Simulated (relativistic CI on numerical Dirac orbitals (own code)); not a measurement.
## Energy levels of Sg60+

Method of calculation: Dirac-Coulomb-Breit CI, separate exchange-only KLI orbitals for each configuration, model QED, unscaled Slater integrals (own radial code, finite nucleus).

Configuration list (outside the closed core [Ar] 3d10): 4s2.4p6.4d10, 4s2.4p6.4d9.4f, 4s2.4p5.4d10.4f, 4s.4p6.4d10.4f, 4s2.4p6.4d9.5s, 4s2.4p6.4d9.5p, 4s2.4p6.4d9.5d, 4s2.4p5.4d10.5s, 4s2.4p6.4d9.5f, 4s2.4p5.4d10.5p, 4s2.4p6.4d9.5g, 4s2.4p6.4d9.6s, 4s2.4p5.4d10.5d, 4s.4p6.4d10.5s, 4s2.4p6.4d9.6p, 4s2.4p5.4d10.5f, 4s2.4p6.4d9.6d, 4p6.4d10.4f2, 4p6.4d9.4f3, 4p5.4d10.4f3, 4p6.4d9.4f2.5s, 4p6.4d9.4f2.5p, 4p6.4d9.4f2.5d. Double excitations out of closed p, d and f shells are left out; levels of such configurations are missing from the list, as are those of other unlisted configurations, and high levels can miss mixing partners. These lack a partner that the ground configuration has and come out too high: 4s2.4p5.4d10.5s, 4s2.4p6.4d9.5f, 4s2.4p5.4d10.5p, 4s2.4p6.4d9.5g, 4s2.4p6.4d9.6s.

```tsv
No.	Configuration	Term	J	E (eV)	%	jj configuration (%)
1	4s2.4p6.4d10	1S	0	0.00	100	closed (100)
2	4s2.4p6.4d9.4f	3P°	0	347.11	100	4d5/2^5 4f5/2 (100)
3	4s2.4p6.4d9.4f	3P°	1	353.41	68	4d5/2^5 4f5/2 (96)
4	4s2.4p6.4d9.4f	3H°	5	358.77	54	4d5/2^5 4f5/2 (100)
5	4s2.4p6.4d9.4f	3D°	2	360.59	53	4d5/2^5 4f5/2 (99)
6	4s2.4p6.4d9.4f	3F°	3	365.17	55	4d5/2^5 4f5/2 (99)
7	4s2.4p6.4d9.4f	3G°	4	366.07	50	4d5/2^5 4f5/2 (100)
8	4s2.4p6.4d9.4f	3H°	6	390.37	100	4d5/2^5 4f7/2 (100)
9	4s2.4p6.4d9.4f	1D°	2	392.32	51	4d5/2^5 4f7/2 (99)
10	4s2.4p6.4d9.4f	3F°	4	399.13	66	4d5/2^5 4f7/2 (100)
11	4s2.4p6.4d9.4f	3G°	5	402.03	82	4d5/2^5 4f7/2 (100)
12	4s2.4p6.4d9.4f	3D°	3	403.19	48	4d5/2^5 4f7/2 (99)
13	4s2.4p6.4d9.4f	3D°	1	419.35	54	4d5/2^5 4f7/2 (77)
14	4s2.4p6.4d9.4f	3H°	4	469.96	83	4d3/2^3 4d5/2^6 4f5/2 (100)
15	4s2.4p6.4d9.4f	3F°	2	473.87	51	4d3/2^3 4d5/2^6 4f5/2 (99)
16	4s2.4p6.4d9.4f	3G°	3	482.51	69	4d3/2^3 4d5/2^6 4f5/2 (100)
17	4s2.4p6.4d9.4f	3P°	2	502.10	46	4d3/2^3 4d5/2^6 4f7/2 (99)
18	4s2.4p6.4d9.4f	3H°	5	507.40	45	4d3/2^3 4d5/2^6 4f7/2 (100)
19	4s2.4p6.4d9.4f	3F°	3	512.48	41	4d3/2^3 4d5/2^6 4f7/2 (100)
20	4s2.4p6.4d9.4f	3G°	4	514.25	47	4d3/2^3 4d5/2^6 4f7/2 (100)
21	4s2.4p6.4d9.4f	1P°	1	523.56	82	4d3/2^3 4d5/2^6 4f5/2 (81)
22	4s2.4p5.4d10.4f	3D	1	797.99	100	4p3/2^3 4f5/2 (100)
23	4s2.4p5.4d10.4f	3G	4	805.95	55	4p3/2^3 4f5/2 (100)
24	4s2.4p5.4d10.4f	3D	2	807.14	56	4p3/2^3 4f5/2 (96)
25	4s2.4p5.4d10.4f	3F	3	811.41	51	4p3/2^3 4f5/2 (100)
26	4s2.4p5.4d10.4f	3G	5	837.21	100	4p3/2^3 4f7/2 (100)
27	4s2.4p5.4d10.4f	1F	3	842.72	44	4p3/2^3 4f7/2 (100)
28	4s2.4p5.4d10.4f	3F	4	848.31	71	4p3/2^3 4f7/2 (100)
29	4s2.4p5.4d10.4f	1D	2	849.87	63	4p3/2^3 4f7/2 (96)
30	4s2.4p6.4d9.5s	3D	3	1099.29	100	4d5/2^5 5s (100)
31	4s2.4p6.4d9.5s	1D	2	1101.36	58	4d5/2^5 5s (100)
32	4s2.4p6.4d9.5p	3P°	2	1200.80	50	4d5/2^5 5p1/2 (100)
33	4s2.4p6.4d9.5p	3F°	3	1202.10	45	4d5/2^5 5p1/2 (100)
34	4s2.4p6.4d9.5s	3D	1	1213.03	100	4d3/2^3 4d5/2^6 5s (100)
35	4s2.4p6.4d9.5s	3D	2	1214.39	58	4d3/2^3 4d5/2^6 5s (100)
36	4s2.4p6.4d9.5p	3F°	2	1314.73	76	4d3/2^3 4d5/2^6 5p1/2 (100)
37	4s2.4p6.4d9.5p	3D°	1	1318.28	49	4d3/2^3 4d5/2^6 5p1/2 (100)
38	4s2.4p5.4d10.4f	3G	3	1426.15	73	4p1/2 4p3/2^4 4f5/2 (100)
39	4s2.4p5.4d10.4f	3F	2	1437.02	44	4p1/2 4p3/2^4 4f5/2 (100)
40	4s2.4p6.4d9.5p	3F°	4	1459.43	100	4d5/2^5 5p3/2 (100)
41	4s2.4p6.4d9.5p	1D°	2	1460.44	47	4d5/2^5 5p3/2 (98)
42	4s2.4p6.4d9.5p	1P°	1	1460.75	58	4d5/2^5 5p3/2 (98)
43	4s2.4p5.4d10.4f	3D	3	1461.46	53	4p1/2 4p3/2^4 4f7/2 (100)
44	4s2.4p5.4d10.4f	3G	4	1464.54	41	4p1/2 4p3/2^4 4f7/2 (100)
45	4s2.4p6.4d9.5p	3D°	3	1464.60	71	4d5/2^5 5p3/2 (100)
```

Energies count from the lowest computed level; ° marks odd parity. Filled j subshells are mostly left out of the jj labels.

The mean weight of the leading LS term, summed over parents, in these 45 levels is 65 %, and that of the leading jj configuration (from the same eigenvectors) 98 %, so jj coupling describes them better and the LS labels are nominal.

At this charge energies of transitions that change n are usually good to better than 1 %, and those within a shell (Δn = 0) to a few per cent.

LS names give the leading component of a level, which can be under half, so a name can repeat, a term be missing and a line seem to break the LS rules.

Run time: the run behind this took 3.7 s on one thread of Arm Neoverse V2. The host was shared, so the time is rough.
